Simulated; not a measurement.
**Question.** Name a neutral molecule of C and H with HOMO energy (B3LYP/def2-TZVPP) between -6.45 and -6.15 eV and size of the dipole moment (B3LYP/def2-TZVPP) between 0.15 and 0.45 D (PBE0-D4/def2-TZVP geometry).

**Answer.** `CC1=CCCCC1` (-6.36 eV, 0.28 D); `CC=C=C=CC` (-6.16 eV, 0.43 D); `C1=C[C@H]2C[C@H]2C1` (-6.39 eV, 0.31 D); `CC1=CCCC1` (-6.33 eV, 0.26 D); `C/C=C(\C)CC` (-6.41 eV, 0.18 D); `C/C=C(/C)CC` (-6.39 eV, 0.22 D). Other molecules can fit too; these were computed, each in one conformer that needn't be the lowest.

B3LYP here is the variant with VWN-RPA as its local correlation; programs differ in this.

Wall times of runs on species here: PBE0-D4/def2-TZVP vibrational analysis (2 runs), 3.8 to 8 min each. They ran on 2 to 4 threads of AMD EPYC 7R13 or Arm Neoverse N1, plus one NVIDIA H100 GPU for one of the runs. Shared hosts and GPUs; development build.
